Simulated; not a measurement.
`C[SiH2]C(C)F` → `C[SiH2]CF` + `[CH2]` (triplet) at 700 K and 1 bar (formal loss of a carbene).

Gas-phase electronic energies from the program, PBE0-D4/def2-TZVP geometries. CCSD(T)/CBS adds triple-zeta CCSD(T) − MP2 to the extrapolated MP2 energy (def2 sets, frozen cores). This one scheme is used for every species. Triplets are unrestricted, without spin–orbit coupling. One conformer a species, not always the lowest.

```tsv
species	CCSD(T)/CBS energy (Eh)	H − E (kJ/mol)	S (J/(mol·K))
`C[SiH2]C(C)F`	-508.44961	383.9	496.2
`C[SiH2]CF`	-469.18360	292.7	438.2
`[CH2]` (triplet)	-39.09499	70.4	226.8
```

H − E and S are ideal-gas, rigid-rotor, harmonic terms from PBE0-D4/def2-TZVP, for one conformer and one mirror image of each species, with the whole ground term of open shells counted as degenerate. 1 Eh = 2625.50 kJ/mol, R = 8.31446 J/(mol·K).

Task: By hand: ΔE, ΔH, ΔS and ΔG.

Result: ΔE = (-469.18360) + (-39.09499) − (-508.44961) = 0.17102 Eh = 449.0 kJ/mol. Δ(H − E) = 292.7 + 70.4 − 383.9 = -20.8, so ΔH = 428.2 kJ/mol. ΔS = 438.2 + 226.8 − 496.2 = 168.8 J/(mol·K). ΔG = 428.2 − 700 × (168.8)/1000 = 310.0 kJ/mol.

Task: By hand: the equilibrium constant, and the temperature at which ΔG would vanish if ΔH and ΔS stayed fixed.

Result: log₁₀ K = −ΔG/(RT ln 10) = -23.1. ΔG = 0 at ΔH/ΔS = 2537 K, far beyond where these terms or the molecules hold.

The number of gas molecules changes by +1, which sets the sign of ΔS. A doubt of 5 kJ/mol in ΔE shifts log₁₀ K by 0.4 here. Other conformers and mirror images would add mixing entropy, several J/(mol·K) or more a flexible species. A triplet takes part, so the spin changes. These are equilibria of isolated gas molecules and say nothing of rates. Largest T1 diagnostic: 0.011 (customary marks: 0.02 for closed shells, 0.045 for open ones).

Wall-clock times of runs on species here (3 to 14 atoms): PBE0-D4/def2-TZVP relaxation (3 runs), 2.4 to 27 s each; PBE0-D4/def2-TZVP vibrational analysis (3 runs), 1.9 s to 3.3 min each. They ran on 2 to 4 threads of various AMD EPYC and Arm Neoverse processors. The hosts were shared with other jobs. The program was a development build.
